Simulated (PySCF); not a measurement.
# ThS2 relaxed at several levels

Computed with PySCF 2.14.0, def2-SVP on the ligands, density fitting, scalar-relativistic core potentials, no spin-orbit coupling, vacuum. Each row is relaxed at its own level from the same template. Distances are means of the shortest metal–ligand contacts, charges and spins Mulliken's.

```json
{"level": "BP86", "basis on the metal": "Stuttgart RSC 1997 with ECP60", "point group": "C2v", "M–S (Å)": "2.417", "charge on M (e)": "0.35", "dipole (D)": "7.49", "HOMO–LUMO gap (eV)": "1.66", "unstable modes (below −25 cm⁻¹)": "0"}
```

Q: What does the calculation give for PBE, Stuttgart RSC 1997 with ECP60?

A: point group: C2v, M–S (Å): 2.413, charge on M (e): 0.35, dipole (D): 7.49, HOMO–LUMO gap (eV): 1.56, unstable modes (below −25 cm⁻¹): 0.
```xyz
3

Th    0.0658   -0.7705    0.0000
S    -0.0512    0.6000    1.9829
S    -0.0512    0.6000   -1.9829
```

Moved off a saddle point of the template and relaxed again: BP86, PBE. One start shape was tried for each, so a minimum needn't be the lowest isomer.

Run times: 6 timed runs behind this (inputs of 3 atoms) took 13 to 77 s of wall time each (median 42 s), on 2 threads of Arm Neoverse V2 or Intel Xeon Platinum 8259CL (Skylake/Cascade Lake). The hosts were shared with other jobs, which can slow a run.
